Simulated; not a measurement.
The numbers below are computed, except where a source is named.
Lv I, 116 electrons, occupied as [Rn] 5f14 6d10 7s2 7p4 (a chosen configuration; the ground configuration is not known). Level of theory: scalar-relativistic Kohn-Sham, r2SCAN, spin-unpolarised, spherical densities, finite nucleus; meta-GGA in the generalised Kohn-Sham scheme; Fermi nuclear charge, rms radius 6.12 fm (estimated from 0.836 A^(1/3) + 0.57 fm) (a radial shooting solver on a logarithmic mesh with Libxc functionals).

Unscreened Slater integrals over Kohn-Sham orbitals (hartree).

integral      value
F0(7p,7p)   0.29890
F2(7p,7p)   0.16024
F0(7p,7s)   0.34976
G1(7p,7s)   0.16361
F0(7p,6d)   0.36984
F2(7p,6d)   0.12168
G1(7p,6d)  0.049316
G3(7p,6d)  0.040357
F0(7p,6p)   0.38070
F2(7p,6p)  0.088935
G0(7p,6p)  0.013071
G2(7p,6p)  0.018308
F0(7s,7s)   0.45795
F0(7s,6d)   0.51891
G2(7s,6d)   0.16955
F0(7s,6p)   0.55158
G1(7s,6p)  0.069338
F0(6d,6d)   0.64178
F2(6d,6d)   0.34462
F4(6d,6d)   0.23345
F0(6d,6p)   0.72145
F2(6d,6p)   0.36488
G1(6d,6p)   0.41773
G3(6d,6p)   0.26511
F0(6p,6p)   0.85324
F2(6p,6p)   0.46828

Derived for the open shells (J is the average intra-shell exchange parameter used in DFT+U). 7p: J = F2/5 = 0.03205 hartree.

Cost: the run behind this took 0.23 s of wall time on one thread (processor not recorded).
